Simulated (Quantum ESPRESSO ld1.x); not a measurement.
Results of a calculation; reference values are marked as such.
All-electron atom: Am in [Rn] 5f6 6d1 7s2 (not the ground configuration). Code: ld1.x of Quantum ESPRESSO 7.5. Model: scalar-relativistic Kohn-Sham, LDA (Slater exchange, Perdew-Wang correlation), spin-polarised, spherical densities, point nucleus; open shells are filled with parallel spins first.

Normalised radial functions P(r) = r R(r), r in bohr:

```
   r/bohr * 6p up, o 7s up, + 6d down (the largest magnitude, 0.9, reaches the edge; | marks zero, & curves that meet)
  0.00223                             &o
 0.002617                             &o
 0.003095                             &o
 0.003632                             +&
 0.004263                             +&
 0.005002                             +&
  0.00587                             +&
 0.006889                             +&
 0.008084                             +o*
 0.009487                             +o*
  0.01113                             +o *
  0.01306                             &  *
  0.01533                             &   *
  0.01799                            o+   *
  0.02111                            o+    *
  0.02478                           o |+   *
  0.02907                           o |+   *
  0.03412                           o |+   *
  0.04004                           o | + *
  0.04699                            o| &
  0.05514                            o*  +
  0.06471                           * |o +
  0.07594                         *   | o+
  0.08983                       *     |  &
   0.1054                      *      |  &
   0.1237                       *     | &
   0.1452                          *  +o
   0.1704                           +o| *
   0.1999                          &  |     *
   0.2346                         &   |        *
   0.2753                         +o  |        *
   0.3231                          + o|     *
   0.3791                            &| o
   0.4449                    *        | +  o
   0.5221               *             |    &
   0.6127               *             |   o  +
    0.719                    *        o      +
   0.8438                        o    |*  +
   0.9902                     o       +           *
    1.162                     o   +   |                    *
    1.364                    +  o     |                         *
      1.6                +           o|                          *
    1.878              +              |     o                 *
    2.204            +                |          o      *
    2.607            +                |           *   o
    3.059             +               |      *          o
     3.59               +             |   *            o
    4.213                 +           | *            o
    4.944                   +         |*          o
    5.802                     +       *       o
    6.808                        +    *    o
    7.989                         +   *  o
    9.376                           + *o
       11                            +*o
    12.91                            +&
```

6p up: eigenvalue -26.363 eV, 4 radial nodes at r = 0.0570, 0.162, 0.371, 0.833 bohr, <r> = 1.70 bohr, 90 % of the charge inside 2.46 bohr. 7s up: eigenvalue -4.875 eV, 6 radial nodes at r = 0.0145, 0.0600, 0.154, 0.337, 0.711, 1.63 bohr, <r> = 3.78 bohr, 90 % of the charge inside 5.55 bohr. 6d down (empty): eigenvalue -1.564 eV, 3 radial nodes at r = 0.148, 0.393, 1.00 bohr, <r> = 3.48 bohr, 90 % of the charge inside 5.72 bohr.

The run behind this needed 2 s on one thread (processor not recorded).
